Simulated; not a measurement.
Task: The protactinium ion Pa3+, configuration [Rn] 5f2. Calculated with a radial shooting solver on a logarithmic mesh with Libxc functionals: scalar-relativistic Kohn-Sham, PBE, spin-unpolarised, spherical densities, finite nucleus; Fermi nuclear charge, rms radius 5.6995 fm. Some entries of the table are withheld. Estimate them.

orbital  occ.  eigenvalue (hartree)  <1/r> (bohr^-1)  <r^2> (bohr^2)
1s          2             -4149.401            120.2       0.0002701
2s          2             -773.3544              (1)        0.004041
2p          6             -645.4653            23.82        0.003591
3s          2             -195.1274            10.46         0.02588
3p          6             -159.5008            9.182         0.02762
3d         10             -127.9574            8.530         0.02299
4s          2             -49.95610            4.558             (2)
4p          6             -38.30562            4.023          0.1395
4d         10             -26.36520            3.633          0.1526
4f         14             -13.64354            3.287          0.1538
5s          2             -11.63119            2.044             (3)
5p          6                   (4)            1.765          0.6617
5d         10              -4.24112            1.457          0.9336
6s          2                   (5)           0.8738           2.519
6p          6              -1.62666           0.7057           3.720
5f          2              -0.89210           0.8903           2.683
6d          0                   (6)           0.4852           7.631
7s          0              -0.78646           0.3803           12.36

Result: 
(1) 2s <1/r> (bohr^-1): 28.33
(2) 4s <r^2> (bohr^2): 0.1199
(3) 5s <r^2> (bohr^2): 0.5201
(4) 5p eigenvalue (hartree): -8.05637
(5) 6s eigenvalue (hartree): -2.49186
(6) 6d eigenvalue (hartree): -0.80540

Time and hardware: the run behind this needed 0.17 s on one thread (processor not recorded).
